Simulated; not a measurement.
Neutral hassium, 108 electrons, occupied as [Rn] 5f13.5 6d6 7s2 7p0.5 (fractional occupations, a model configuration).

Calculated with a radial shooting solver on a logarithmic mesh with Libxc functionals: scalar-relativistic Kohn-Sham, PBE, spin-unpolarised, spherical densities, point nucleus.

Energy parts (hartree):
total: -42624.1577
kinetic: 55473.3788
electron-nucleus: -112781.3366
Hartree: 15321.1910
exchange-correlation: -637.3909

Orbitals (lengths in bohr, moments of r in powers of bohr; <r^-3> diverges for s and p1/2; r(max) is where P^2 peaks):
[
 {"orbital": "1s", "occ.": "2", "eigenvalue (hartree)": "-6437.281", "<r>": "0.01044", "<1/r>": "173.9", "r(max)": "0.005744", "<r^-3>": "-"},
 {"orbital": "2s", "occ.": "2", "eigenvalue (hartree)": "-1287.541", "<r>": "0.04387", "<1/r>": "40.92", "r(max)": "0.03662", "<r^-3>": "-"},
 {"orbital": "2p", "occ.": "6", "eigenvalue (hartree)": "-985.9213", "<r>": "0.04359", "<1/r>": "29.84", "r(max)": "0.03347", "<r^-3>": "97690"},
 {"orbital": "3s", "occ.": "2", "eigenvalue (hartree)": "-341.3273", "<r>": "0.1142", "<1/r>": "14.66", "r(max)": "0.1055", "<r^-3>": "-"},
 {"orbital": "3p", "occ.": "6", "eigenvalue (hartree)": "-260.5545", "<r>": "0.1232", "<1/r>": "11.65", "r(max)": "0.1133", "<r^-3>": "25310"},
 {"orbital": "3d", "occ.": "10", "eigenvalue (hartree)": "-208.8765", "<r>": "0.1133", "<1/r>": "10.55", "r(max)": "0.09361", "<r^-3>": "2337"},
 {"orbital": "4s", "occ.": "2", "eigenvalue (hartree)": "-95.41479", "<r>": "0.2441", "<1/r>": "6.402", "r(max)": "0.2340", "<r^-3>": "-"},
 {"orbital": "4p", "occ.": "6", "eigenvalue (hartree)": "-69.30135", "<r>": "0.2720", "<1/r>": "5.268", "r(max)": "0.2598", "<r^-3>": "7224"},
 {"orbital": "4d", "occ.": "10", "eigenvalue (hartree)": "-49.61457", "<r>": "0.2808", "<1/r>": "4.727", "r(max)": "0.2624", "<r^-3>": "625.4"},
 {"orbital": "4f", "occ.": "14", "eigenvalue (hartree)": "-30.77757", "<r>": "0.2679", "<1/r>": "4.376", "r(max)": "0.2220", "<r^-3>": "146.4"},
 {"orbital": "5s", "occ.": "2", "eigenvalue (hartree)": "-23.81495", "<r>": "0.4859", "<1/r>": "3.008", "r(max)": "0.4692", "<r^-3>": "-"},
 {"orbital": "5p", "occ.": "6", "eigenvalue (hartree)": "-15.24760", "<r>": "0.5598", "<1/r>": "2.479", "r(max)": "0.5346", "<r^-3>": "1998"},
 {"orbital": "5d", "occ.": "10", "eigenvalue (hartree)": "-8.21414", "<r>": "0.6359", "<1/r>": "2.107", "r(max)": "0.5900", "<r^-3>": "150.4"},
 {"orbital": "6s", "occ.": "2", "eigenvalue (hartree)": "-4.02619", "<r>": "1.017", "<1/r>": "1.334", "r(max)": "0.9470", "<r^-3>": "-"},
 {"orbital": "6p", "occ.": "6", "eigenvalue (hartree)": "-1.84732", "<r>": "1.282", "<1/r>": "1.020", "r(max)": "1.154", "<r^-3>": "362.9"},
 {"orbital": "5f", "occ.": "13.5", "eigenvalue (hartree)": "-1.75313", "<r>": "0.7950", "<1/r>": "1.639", "r(max)": "0.6678", "<r^-3>": "23.70"},
 {"orbital": "7s", "occ.": "2", "eigenvalue (hartree)": "-0.33066", "<r>": "2.687", "<1/r>": "0.4718", "r(max)": "2.292", "<r^-3>": "-"},
 {"orbital": "6d", "occ.": "6", "eigenvalue (hartree)": "-0.25867", "<r>": "1.993", "<1/r>": "0.6506", "r(max)": "1.562", "<r^-3>": "13.37"},
 {"orbital": "7p", "occ.": "0.5", "eigenvalue (hartree)": "-0.06147", "<r>": "4.683", "<1/r>": "0.2703", "r(max)": "3.560", "<r^-3>": "18.75"}
]

The highest occupied level is 7p at -1.673 eV. Summed over all electrons, <r^2> = 91.02 bohr^2, which gives a Langevin (diamagnetic) susceptibility term of -72.1 x 10^-6 cm^3/mol. The density falls to 0.001 e/bohr^3 at r = 4.71 bohr.

Timing: the calculation behind this needed 0.22 s of wall time on one thread (processor not recorded).
